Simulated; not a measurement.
Reactions of C4H9B, SMILES `BC(=C)CC`.

Gas-phase electronic energies from the program, PBE0-D4/def2-TZVP geometries. CCSD(T)/CBS adds triple-zeta CCSD(T) − MP2 to the extrapolated MP2 energy (def2 sets, frozen cores). This one scheme is used for every species, atoms too. Double bonds are as drawn, so ΔE can hold a change between cis and trans. DFT in def2-TZVPP. Open shells (•) are unrestricted, without spin–orbit coupling. Spin–orbit coupling would lower the free atoms: a little for B, C. Each species was taken in one conformer, which may not be the lowest.

```csv
reaction,CCSD(T)/CBS(def2) (kcal/mol)
`BC(=C)CC` → `BC(=C)C` + `[CH2]` (triplet),?
`BC(=C)CC` → `B/C(C)=C/C`,-2.3
`BC(=C)CC` + `CCO` → `CCOCC` + `BC=C`,9.4
`BC(=C)CC` → `BC1(C)CC1`,?
`BC(=C)CC` → B• + 4 C• + 9 H•,1327.0
`BC(=C)CC` + `OB(S)Cl` → `BSB(O)Cl` + `C=CCC`,-12.7
`BC(=C)CC` → `B/C=C/CC`,?
`BC(=C)CC` + HCl → `BCl` + `C=CCC`,-17.5
`BC(=C)CC` + `C=C(O)[SiH3]` → `BOC(=C)[SiH3]` + `C=CCC`,-28.8
`BC(=C)CC` + SiH₄ → `BC(=C)C[SiH3]` + CH₄,-10.4
```

Question: Fill in the missing values. (Best estimate.)

Answer: The calculation gave: `BC(=C)CC` → `BC(=C)C` + `[CH2]` (triplet): +104.2 kcal/mol; `BC(=C)CC` → `BC1(C)CC1`: +4.8 kcal/mol; `BC(=C)CC` → `B/C=C/CC`: -2.3 kcal/mol.

Largest T1 diagnostic: 0.014, for `BOC(=C)[SiH3]`.

Wall times of runs on species here (2 to 15 atoms): PBE0-D4/def2-TZVPP single point (19 runs), 0.2 to 3.3 s each; CCSD(T)/def2-TZVPP single point (19 runs), 0.25 s to 3.9 min each. They ran on 2 to 4 threads of various AMD EPYC, Arm Neoverse and Intel Xeon processors (where recorded). Some hosts were shared, and the program was a development build.
